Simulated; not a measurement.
The numbers below are computed, except where a source is named.
Species: Fl XIII. Configuration: [Hg] 5f14 6p5 6d3 (not the ground configuration).

Code: a radial shooting solver on a logarithmic mesh with Libxc functionals. Model: non-relativistic Kohn-Sham, PBE, spin-polarised, spherical densities, point nucleus; open shells are filled with parallel spins first (spin-orbit coupling, left out, can overturn this in heavy ions); relativity is left out, which matters for an element this heavy.

Energy parts (eV):
| part | energy |
|---|---|
| total | -1160753.64 |
| kinetic | 1160580.03 |
| electron-nucleus | -2730209.67 |
| Hartree | 425477.91 |
| exchange-correlation | -16601.91 |

Orbitals (lengths in bohr, moments of r in powers of bohr; r(90%) holds 90 % of the orbital's charge):
| orbital | occ. | eigenvalue (eV) | r(90%) | <r> |
|---|---|---|---|---|
| 1s up | 1 | -156991.6 | 0.0235 | 0.01325 |
| 1s down | 1 | -156991.5 | 0.0235 | 0.01325 |
| 2s up | 1 | -28610.09 | 0.0841 | 0.05501 |
| 2s down | 1 | -28609.77 | 0.0841 | 0.05501 |
| 2p up | 3 | -27878.50 | 0.0745 | 0.04627 |
| 2p down | 3 | -27878.19 | 0.0745 | 0.04627 |
| 3s up | 1 | -7900.125 | 0.196 | 0.1348 |
| 3s down | 1 | -7899.959 | 0.196 | 0.1348 |
| 3p up | 3 | -7524.995 | 0.189 | 0.1272 |
| 3p down | 3 | -7524.824 | 0.189 | 0.1272 |
| 3d up | 5 | -6823.594 | 0.168 | 0.1093 |
| 3d down | 5 | -6823.358 | 0.168 | 0.1093 |
| 4s up | 1 | -2392.191 | 0.393 | 0.2773 |
| 4s down | 1 | -2391.949 | 0.393 | 0.2772 |
| 4p up | 3 | -2206.188 | 0.392 | 0.2740 |
| 4p down | 3 | -2205.926 | 0.392 | 0.2740 |
| 4d up | 5 | -1856.196 | 0.387 | 0.2647 |
| 4d down | 5 | -1855.892 | 0.387 | 0.2647 |
| 4f up | 7 | -1362.283 | 0.367 | 0.2430 |
| 4f down | 7 | -1361.997 | 0.367 | 0.2429 |
| 5s up | 1 | -740.4774 | 0.753 | 0.5380 |
| 5s down | 1 | -739.9531 | 0.753 | 0.5379 |
| 5p up | 3 | -657.9622 | 0.774 | 0.5493 |
| 5p down | 3 | -657.4218 | 0.774 | 0.5492 |
| 5d up | 5 | -507.3416 | 0.824 | 0.5756 |
| 5d down | 5 | -506.7280 | 0.823 | 0.5750 |
| 5f up | 7 | -312.2247 | 0.947 | 0.6385 |
| 5f down | 7 | -311.3173 | 0.942 | 0.6361 |
| 6s up | 1 | -273.4400 | 1.46 | 1.058 |
| 6s down | 1 | -269.5383 | 1.46 | 1.054 |
| 6p up | 3 | -242.7672 | 1.55 | 1.113 |
| 6p down | 2 | -238.6694 | 1.55 | 1.110 |
| 6d up | 3 | -190.0797 | 1.75 | 1.247 |
| 6d down | 0 | -185.8430 | 1.76 | 1.250 |

The highest occupied level is 6d up at -190.08 eV. Virial ratio -V/T = 2.00015. The electron density at the nucleus is 1.077e+06 e/bohr^3.

Cost: the calculation behind this took 0.26 s (wall time) on one thread (processor not recorded).
